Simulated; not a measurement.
F+, configuration [He] 2s2 2p4. Calculated with a radial shooting solver on a logarithmic mesh with Libxc functionals: scalar-relativistic Kohn-Sham, SCAN, spin-polarised, spherical densities, finite nucleus; open shells are filled with parallel spins first; meta-GGA in the generalised Kohn-Sham scheme; Fermi nuclear charge, rms radius 2.8976 fm.

Normalised radial functions P(r) = r R(r), r in bohr:

r	1s down	2p up	2p down
0.008437	0.4073	0.0016	0.0016
0.01039	0.4925	0.0025	0.0023
0.01279	0.5932	0.0037	0.0035
0.01575	0.7109	0.0055	0.0052
0.01939	0.8468	0.0082	0.0078
0.02387	1.0011	0.0122	0.0116
0.02939	1.1726	0.0180	0.0171
0.03618	1.3580	0.0264	0.0251
0.04455	1.5511	0.0385	0.0367
0.05485	1.7418	0.0558	0.0532
0.06753	1.9156	0.0801	0.0763
0.08315	2.0540	0.1136	0.1082
0.1024	2.1351	0.1590	0.1514
0.126	2.1371	0.2187	0.2082
0.154	2.0483	0.2917	0.2777
0.1895	1.8555	0.3843	0.3660
0.2334	1.5708	0.4936	0.4686
0.2873	1.2243	0.6148	0.5832
0.3538	0.8628	0.7395	0.7024
0.4356	0.5380	0.8533	0.8123
0.5363	0.2925	0.9388	0.8968
0.6603	0.1334	0.9761	0.9392
0.8129	0.0500	0.9510	0.9268
1.001	0.0144	0.8615	0.8552
1.232	0.0031	0.7189	0.7322
1.517	0.0005	0.5457	0.5753
1.868	0.0000	0.3706	0.4103
2.3	0.0000	0.2204	0.2591
2.832	0.0000	0.1117	0.1423
3.486	0.0000	0.0467	0.0658

1s down: eigenvalue -688.89 eV, 0 radial nodes, <r> = 0.176 bohr, 90 % of the charge inside 0.314 bohr. 2p up: eigenvalue -30.978 eV, 0 radial nodes, <r> = 0.958 bohr, 90 % of the charge inside 1.63 bohr. 2p down: eigenvalue -25.576 eV, 0 radial nodes, <r> = 1.02 bohr, 90 % of the charge inside 1.75 bohr.

The run behind this took 0.19 s of wall time on one thread (processor not recorded).
